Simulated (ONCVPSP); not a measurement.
# Pseudopotential generation for thorium: ONCV, revPBE, fully relativistic.

Th, optimised norm-conserving Vanderbilt (ONCV), made with ONCVPSP 4.0.1 (revPBE, fully relativistic). Core [Xe] 4f14 5d10, reference 6s2 6p6 6d2 (charge +2). Waves: 6s: rc 1.75 bohr, ncon 3, nbas 6, qcut 3 1/bohr, 2 projectors, debl 2.2 Ha; 6p: rc 1.85 bohr, ncon 4, nbas 9, qcut 5.1 1/bohr, 2 projectors, debl 2.6 Ha; 6d: rc 3.15 bohr, ncon 5, nbas 10, qcut 5.9 1/bohr, 2 projectors, debl 1.9 Ha; f scattering state at 0.42 Ha: rc 3.10 bohr, ncon 4, nbas 7, qcut 3.3 1/bohr, 2 projectors, debl 1.3 Ha. Local part: polynomial inside 1.40 bohr (lpopt 5, dvloc0 0 Ha). Core correction: polynomial model core, fcfact 0.15.

Open shells are filled in proportion to 2j + 1.

In the f channel the program set the typed energies aside and used -0.592, 0.708 Ha (j = l + 1/2; the other j can differ).

All-electron outer shells of the reference configuration (revPBE, scalar-relativistic, ld1.x):

```tsv
shell	level (eV)	outermost node (bohr)	outermost maximum (bohr)
6p	-36.12	0.92	1.67
6d	-14.82	1.12	2.31
```

Calculated quality:

* Cutoffs needed: 36 Ha and 73 Ha (the cutoffs (Ha) at which the residual kinetic energy of the hardest occupied pseudo-wave falls to 1 and 0.1 mHa per electron)
* Ghost test: ghosts flagged at negative energy: s at -52.7 eV; GHOST(+) flagged for f7/2 at 21.6 eV, f5/2 at 23.1 eV, p3/2 at 34.7 eV, p1/2 at 84.5 eV, d5/2 at 85.9 eV and 1 more; a true bound ghost makes a file unfit for plane-wave use
* Largest excitation error: -13 meV (all-electron minus pseudo) for 6s2 6p6 6d2 7s2, out of 4 test configurations
* rms error of d²Exc/dni dnj: 8.28 mHa without and 3.71 mHa with the model core

Generation and tests took about 6.7 s on one core of a shared server CPU.
